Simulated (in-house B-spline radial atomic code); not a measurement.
Ra⁸⁺. Computed with a B-spline radial atomic code. Model: all-electron spherical atom, spin shells full or empty, radial basis limit, no spin-orbit coupling, Breit or QED, empty-state partial waves extrapolated as (l+1/2)^-4, RPA, G0W0 and static COHSEX of the highest shell as one setting changes (uncorrelated shells keep exact exchange).

Without the two-electron picture change, core correlation of heavy ions comes too large.

Given: element Ra; charge 8; filled core Xe; hamiltonian one-electron scalar X2C; mean-field start LDA VWN5; highest l of empty states 9; nuclear rms radius 5.7211 fm; highest mean-field shell 6s.

Shell: 4f 7 7, 5d 5 5, 6s 1 1 (electrons up and down).

| lowest nl shells left uncorrelated | RPA correlation energy (hartree) | G0W0 level (eV) | G0W0 minus most complete (meV) | COHSEX level (eV) | removal by RPA minus most complete (meV) |
| --- | --- | --- | --- | --- | --- |
| 0 | -7.4361 | -127.78 | 0 | -130.18 | 0 |
| 1 | ? | ? | ? | ? | ? |
| 2 | -6.9445 | -127.78 | -1.7 | -130.19 | 2 |
| 3 | -6.305 | -127.78 | 0.6 | -130.18 | 0.4 |
| 4 | -6.1015 | -127.79 | -8 | -130.2 | 8.9 |
| 5 | -5.4668 | -127.79 | -5.1 | -130.2 | 6.9 |
| 6 | -4.4039 | -127.77 | 14.9 | -130.16 | -7.4 |
| 7 | ? | ? | ? | ? | ? |
| 8 | -3.6416 | -127.81 | -25.5 | -130.26 | 26.1 |
| 9 | -2.6637 | -127.75 | 31.4 | -130.18 | -40 |
| 10 | -1.2596 | -127.52 | 261.9 | -129.83 | -216.4 |
| 11 | -1.1261 | -127.58 | 199.4 | -129.96 | -157.9 |
| 12 | -0.71977 | -127.48 | 303.7 | -129.8 | -296.6 |
| 13 | -0.060441 | -126.06 | 1719.2 | -127.61 | -1967.1 |

(1) What follows for lowest nl shells left uncorrelated = 7?

(2) What follows for lowest nl shells left uncorrelated = 1?

## Answers

(1) RPA correlation energy -4.2154 hartree; G0W0 level -127.81 eV; G0W0 minus most complete -25.8 meV; COHSEX level -130.26 eV; removal by RPA minus most complete 30.9 meV.

(2) RPA correlation energy -7.1662 hartree; G0W0 level -127.78 eV; G0W0 minus most complete 0.3 meV; COHSEX level -130.18 eV; removal by RPA minus most complete -0.2 meV.

Cost: 14 timed runs behind this took 3 to 23 s of wall time each (median 13 s), on one thread of Arm Neoverse N1. The hosts were shared with other jobs, which can slow a run.
